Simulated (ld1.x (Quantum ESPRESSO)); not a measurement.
# Building the RRKJ potential for Zr (Z = 40) (PBE, scalar-relativistic).

| Quantity | Value |
| --- | --- |
| Element | Zr (Z = 40) |
| Generator | ld1.x (Quantum ESPRESSO) 7.5 |
| Type | norm-conserving RRKJ (Kleinman–Bylander form) |
| Functional | PBE |
| Relativity | scalar-relativistic |
| Frozen core | [Ar] 3d10 4s2 |
| Valence charge | 10 |
| Reference configuration | 4p6 4d3 5s1 5p0 |
| Partial waves | 5s (bound): rc 3.45 bohr; 4p (bound): rc 1.95 bohr; 4d (bound): rc 2.00 bohr |
| Local potential | all-electron potential smoothed inside 2.55 bohr (lloc = -1) |
| Core correction | none |

All-electron outer shells of the reference configuration (PBE, scalar-relativistic, ld1.x):

```csv
shell,level (eV),outermost node (bohr),outermost maximum (bohr)
3d,-172.48,–,0.35
4s,-52.42,0.55,1.08
4p,-30.51,0.56,1.19
5s,-3.84,1.48,3.23
4d,-2.33,0.58,1.65
5p,-1.18,1.72,4.42
```

(1) Does the generator finish with these settings?

Results:

(1) No. ld1.x (Quantum ESPRESSO) 7.5 stopped with "compute_chi: n is too large": the Bessel-function wave could not be built (negative determinant in compute_phi), and the routine for χ then failed on it.

Cost: the run behind this lasted 0.14 s of wall time on one thread (processor not recorded).
